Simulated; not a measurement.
Born–Oppenheimer molecular dynamics of F3GeHO (6 atoms, charge 0, multiplicity 1). It goes on from the last frame of an earlier run, with new velocities.

These are results of RKS PBE/def2-SVP, not measurements.

```
ensemble        : NVT, Langevin thermostat
time step       : 0.5 fs
steps asked     : 150
set temperature : 300 K
friction        : 0.001 /fs
masses          : H 3.016 u
seed            : 628546
```

First frame:

```xyz
6
Properties=species:S:1:pos:R:3
Ge -0.034 0.022 -0.041
F -0.059 -0.011 1.793
F 1.591 0.028 -0.588
O -0.838 1.408 -0.646
H -0.853 2.078 0.039
F -0.727 -1.473 -0.547
```

Question: What does the run give?

Answer: The run went to its last step.

```yaml
steps_done: 150
time_covered: 75 fs
mean_temperature_over_the_second_half: 254 K
spread_of_the_potential_energy_over_the_second_half: 13.5 meV per atom
mean_potential_energy_of_the_second_half_above_the_start: -0.3 meV per atom
```

The mean temperature of the second half is 15 % below the set value. A run of 0.075 ps of so small a system gives no equilibrium averages.

Question: What happens to the structure?

Answer: The same pairs are bonded in the first frame and the last. Pairs count as bonded within 1.25 times the sum of covalent radii (0.12 Å more for H–H). Another seed would give other details.

Question: How do temperature and energy run in time?

Answer: 
```tsv
time (fs)	T (K)	potential energy less start (eV)
0.0	250	0.000
3.5	346	-0.073
7.0	363	-0.086
10.5	333	-0.069
14.0	225	0.007
17.5	177	0.037
21.0	199	0.028
24.5	296	-0.060
28.0	343	-0.107
31.5	346	-0.094
35.0	218	0.013
38.5	130	0.085
42.0	88	0.111
45.5	211	0.026
49.0	319	-0.054
52.5	380	-0.116
56.0	348	-0.091
59.5	239	0.004
63.0	135	0.086
66.5	148	0.078
70.0	309	-0.027
73.5	450	-0.110
```

Run time: 6 min on 1 thread of Arm Neoverse V1 (shared host), peak memory 0.12 GiB.
